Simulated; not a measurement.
Nudged elastic band run: AlF$_{2}$H$_{3}$Si

Input:

```yaml
crystal:
  periodic: [false, false, false]
  atoms:
    - { symbol: F, position_ang: [1.145535, -0.639334, 2.329784] }
    - { symbol: Al, position_ang: [0.637031, -0.939644, 0.763418] }
    - { symbol: F, position_ang: [0.941472, -2.473148, 0.16432] }
    - { symbol: Si, position_ang: [-0.485329, 0.734552, -0.598607] }
    - { symbol: H, position_ang: [0.317286, 0.998252, -1.84542] }
    - { symbol: H, position_ang: [-0.654242, 2.023911, 0.156877] }
    - { symbol: H, position_ang: [-1.840652, 0.227412, -1.015973] }
magnetization:
  spin_polarized: true
basis:
  gaussian: { orbitals: def2-SVP }
hamiltonian:
  xc: pbe
  dispersion: d4
neb:
  order_check: false
  images: 1
  f_tol: 0.03
  max_iterations: 60
  climbing: false
  final_atoms:
    - { symbol: F, position_ang: [0.65476743, -0.85297269, 2.423258] }
    - { symbol: Al, position_ang: [0.64388015, -0.94499353, 0.75157673] }
    - { symbol: F, position_ang: [1.4239637, -2.26306939, 0.0754767] }
    - { symbol: Si, position_ang: [-0.47566614, 0.73259174, -0.60877132] }
    - { symbol: H, position_ang: [0.09803431, 0.76554384, -1.99873469] }
    - { symbol: H, position_ang: [-0.34162923, 2.09425939, 0.0171437] }
    - { symbol: H, position_ang: [-1.94224921, 0.40064164, -0.70555012] }
  initial_path:
    images:
      - { positions_ang: [[1.145535, -0.639334, 2.329784], [0.637031, -0.939644, 0.763418], [0.941472, -2.473148, 0.16432], [-0.485329, 0.734552, -0.598607], [0.317286, 0.998252, -1.84542], [-0.654242, 2.023911, 0.156877], [-1.840652, 0.227412, -1.015973]] }
      - { positions_ang: [[0.74980796, -0.54725486, 2.32115689], [0.4023137, -0.82082667, 0.55690167], [0.73236741, -2.43746197, -0.15361932], [-0.37968063, 0.89998581, -0.81608325], [0.50248871, 1.16458832, -1.92467974], [-0.6573493, 2.12554582, -0.02337458], [-1.28884685, -0.45257546, -0.00590267]] }
      - { positions_ang: [[0.65476743, -0.85297269, 2.423258], [0.64388015, -0.94499353, 0.75157673], [1.4239637, -2.26306939, 0.0754767], [-0.47566614, 0.73259174, -0.60877132], [0.09803431, 0.76554384, -1.99873469], [-0.34162923, 2.09425939, 0.0171437], [-1.94224921, 0.40064164, -0.70555012]] }
```

Command:

```bash
$ dft run input.yaml --threads 2 --pin off --max-ram 3072MiB --backend cpu --events-out ev --progress --plain --runs-dir out
```

Output, in part (warnings, iteration lines, the closing report on the highest movable image, with atoms numbered from 0):

```
NEB end point (image 0): max|allowed force component| = 3.522e-3 eV/Å (the criterion of neb.relax_end_points is 1.000e-2)
NEB end point (image 2): max|allowed force component| = 4.262e-3 eV/Å (the criterion of neb.relax_end_points is 1.000e-2)
NEB iter   1: max|band force component| = 2.678e0 eV/Å  barrier→ = 2.5196 eV  barrier← = 2.5196 eV  Δτ_max = 0.2000 Å  (93 SCF iters)
NEB iter   2: max|band force component| = 2.433e0 eV/Å  barrier→ = 1.7858 eV  barrier← = 1.7857 eV  Δτ_max = 0.1936 Å  (35 SCF iters)
NEB iter   3: max|band force component| = 1.183e0 eV/Å  barrier→ = 0.9277 eV  barrier← = 0.9276 eV  Δτ_max = 0.2000 Å  (34 SCF iters)
NEB iter   4: max|band force component| = 5.828e-1 eV/Å  barrier→ = 0.5290 eV  barrier← = 0.5289 eV  Δτ_max = 0.2000 Å  (28 SCF iters)
NEB iter   5: max|band force component| = 5.041e-1 eV/Å  barrier→ = 0.3635 eV  barrier← = 0.3634 eV  Δτ_max = 0.1966 Å  (27 SCF iters)
NEB iter   6: max|band force component| = 8.207e-1 eV/Å  barrier→ = 0.2728 eV  barrier← = 0.2728 eV  Δτ_max = 0.0995 Å  (29 SCF iters)
NEB iter   7: max|band force component| = 3.428e-1 eV/Å  barrier→ = 0.1887 eV  barrier← = 0.1886 eV  Δτ_max = 0.1980 Å  (28 SCF iters)
NEB iter   8: max|band force component| = 1.980e-1 eV/Å  barrier→ = 0.0829 eV  barrier← = 0.0828 eV  Δτ_max = 0.1961 Å  (28 SCF iters)
NEB iter   9: max|band force component| = 1.922e-1 eV/Å  barrier→ = 0.0186 eV  barrier← = 0.0185 eV  Δτ_max = 0.1493 Å  (27 SCF iters)
NEB iter  10: max|band force component| = 2.072e-1 eV/Å  barrier→ = 0.0025 eV  barrier← = 0.0024 eV  Δτ_max = 0.0205 Å  (28 SCF iters)
NEB iter  11: max|band force component| = 6.474e-2 eV/Å  barrier→ = 0.0009 eV  barrier← = 0.0008 eV  Δτ_max = 0.0116 Å  (27 SCF iters)
NEB iter  12: max|band force component| = 4.224e-2 eV/Å  barrier→ = 0.0002 eV  barrier← = 0.0002 eV  Δτ_max = 0.0065 Å  (27 SCF iters)
NEB iter  13: max|band force component| = 1.351e-2 eV/Å  barrier→ = 0.0001 eV  barrier← = 0.0000 eV  Δτ_max = 0.0000 Å  (49 SCF iters)
Total energy: -19938.99912005 eV, -732.7447025226 hartree
Atom 0 at     0.882987    -0.762946     2.400882 Å, force    -0.002491     0.009170     0.013451 eV/Å
Atom 1 at     0.625875    -0.951134     0.757862 Å, force     0.002850    -0.002128    -0.005649 eV/Å
Atom 2 at     1.152493    -2.392668     0.089262 Å, force    -0.000760    -0.005586    -0.008537 eV/Å
Atom 3 at    -0.467793     0.745563    -0.600374 Å, force     0.010114    -0.000999    -0.009728 eV/Å
Atom 4 at     0.234949     0.882117    -1.924915 Å, force    -0.002163     0.001942     0.007532 eV/Å
Atom 5 at    -0.475399     2.077320     0.098087 Å, force     0.002328     0.001687     0.002619 eV/Å
Atom 6 at    -1.892012     0.333748    -0.866405 Å, force    -0.009878    -0.004086     0.000311 eV/Å
Dipole moment:    -0.158380     0.257339    -0.196944 e Å
```

The forces met the threshold. The top lies less than 8 meV above the higher end, about what the thresholds resolve: that end is a shoulder or a very shallow well. No image climbed, so the highest image needn't sit at the top of the path. So few images can step over the top or miss a turn of the path.

Final band:

```tsv
image	path coordinate (Å)	energy (eV)
0	0.00	0.000
1	0.49	0.000
2	0.99	0.000
```

Time of the run: 26 s on 2 threads of Arm Neoverse V1 (shared host), peak memory 0.17 GiB.
